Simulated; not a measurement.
Re4+, 71 electrons, occupied as [Kr] 4d10 4f14 5s2 5p4 5d3 6d2 (not the ground configuration).

All-electron calculation, Dirac Kohn-Sham, B86b exchange with PBE correlation, spin-unpolarised, spherical densities, finite nucleus; open shells are shared between the two j in proportion to 2j + 1; Fermi nuclear charge, rms radius 5.3698 fm. Program: a radial shooting solver on a logarithmic mesh with Libxc functionals.

Energy parts (eV):
| part | energy |
|---|---|
| total | -454623.91 |
| kinetic | 513863.71 |
| electron-nucleus | -1132542.99 |
| Hartree | 173082.32 |
| exchange-correlation | -9026.96 |

Orbitals (lengths in bohr, moments of r in powers of bohr):
| orbital | occ. | eigenvalue (eV) | <r^2> | <r^4> | <r> | <1/r> |
|---|---|---|---|---|---|---|
| 1s1/2 | 2 | -71606.67 | 0.0004480 | 5.461e-07 | 0.01804 | 88.72 |
| 2s1/2 | 2 | -12462.36 | 0.006818 | 0.00008125 | 0.07559 | 21.63 |
| 2p1/2 | 2 | -11930.28 | 0.004859 | 0.00004879 | 0.06246 | 21.60 |
| 2p3/2 | 4 | -10490.29 | 0.006056 | 0.00007193 | 0.07053 | 18.04 |
| 3s1/2 | 2 | -2935.859 | 0.04447 | 0.002991 | 0.1969 | 7.943 |
| 3p1/2 | 2 | -2697.715 | 0.04074 | 0.002633 | 0.1869 | 7.859 |
| 3p3/2 | 4 | -2384.970 | 0.04729 | 0.003508 | 0.2019 | 6.937 |
| 3d3/2 | 4 | -1984.095 | 0.03658 | 0.002371 | 0.1765 | 6.831 |
| 3d5/2 | 6 | -1916.200 | 0.03837 | 0.002587 | 0.1811 | 6.615 |
| 4s1/2 | 2 | -664.9648 | 0.2192 | 0.06974 | 0.4405 | 3.342 |
| 4p1/2 | 2 | -565.4711 | 0.2256 | 0.07582 | 0.4450 | 3.232 |
| 4p3/2 | 4 | -492.5439 | 0.2603 | 0.1009 | 0.4783 | 2.912 |
| 4d3/2 | 4 | -328.9530 | 0.2817 | 0.1274 | 0.4931 | 2.700 |
| 4d5/2 | 6 | -315.4676 | 0.2945 | 0.1392 | 0.5043 | 2.624 |
| 5s1/2 | 2 | -147.9195 | 1.147 | 1.889 | 1.013 | 1.338 |
| 5p1/2 | 1.33333 | -116.6893 | 1.341 | 2.637 | 1.092 | 1.225 |
| 4f5/2 | 6 | -109.2646 | 0.3970 | 0.3385 | 0.5681 | 2.196 |
| 4f7/2 | 8 | -106.7196 | 0.4083 | 0.3586 | 0.5760 | 2.165 |
| 5p3/2 | 2.66667 | -104.4743 | 1.548 | 3.506 | 1.174 | 1.121 |
| 5d3/2 | 1.2 | -60.6114 | 2.394 | 8.892 | 1.451 | 0.8893 |
| 5d5/2 | 1.8 | -59.0640 | 2.496 | 9.649 | 1.482 | 0.8688 |
| 6s1/2 | 0 | -47.7401 | 5.556 | 43.16 | 2.234 | 0.5854 |
| 6p1/2 | 0 | -38.9700 | 7.002 | 68.68 | 2.507 | 0.5183 |
| 6p3/2 | 0 | -36.4972 | 7.876 | 86.18 | 2.662 | 0.4843 |
| 6d3/2 | 0.8 | -24.8238 | 12.69 | 223.0 | 3.376 | 0.3824 |
| 6d5/2 | 1.2 | -24.4913 | 13.01 | 234.1 | 3.417 | 0.3778 |

The highest occupied level is 6d5/2 at -24.491 eV. The configuration is held as typed, so some empty levels lie below it. The density falls to 0.001 e/bohr^3 at r = 4.77 bohr.

Cost: the run behind this took 0.2 s of wall time on one thread (processor not recorded).
